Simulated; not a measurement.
All-electron atom: Ac+ in [Rn] 5f1.5 7s0.5 (fractional occupations, a model configuration).

All-electron calculation, scalar-relativistic Kohn-Sham, BLYP, spin-unpolarised, spherical densities, point nucleus. Program: a radial shooting solver on a logarithmic mesh with Libxc functionals.

Energy parts (Ry):
total: -51409.3618
kinetic: 59739.0404
electron-nucleus: -129516.4901
Hartree: 19260.1805
exchange-correlation: -892.0925

Orbitals (lengths in bohr, moments of r in powers of bohr; <r^-3> diverges for s and p1/2):
orbital	occ.	eigenvalue (Ry)	<r^4>	<r^-3>
1s	2	-7874.316	2.324e-07	-
2s	2	-1453.733	0.00003237	-
2p	6	-1220.186	0.00002864	41350
3s	2	-362.5468	0.001146	-
3p	6	-297.1795	0.001339	9900
3d	10	-237.7240	0.001031	1131
4s	2	-90.12029	0.02368	-
4p	6	-68.75289	0.03254	2553
4d	10	-46.31677	0.04158	263.8
4f	14	-22.17463	0.05188	57.68
5s	2	-19.38945	0.4571	-
5p	6	-12.94678	0.7626	571.5
5d	10	-5.97964	1.724	46.24
5f	1.5	-0.21535	400.7	2.127
6s	2	-3.17102	12.41	-
6p	6	-1.71144	31.95	83.60
7s	0.5	-0.58733	564.1	-

The highest occupied level is 5f at -2.930 eV. Summed over all electrons, <r^2> = 80.78 bohr^2, which gives a Langevin (diamagnetic) susceptibility term of -64 x 10^-6 cm^3/mol.

Timing: the run behind this took 0.27 s of wall time on one thread (processor not recorded).
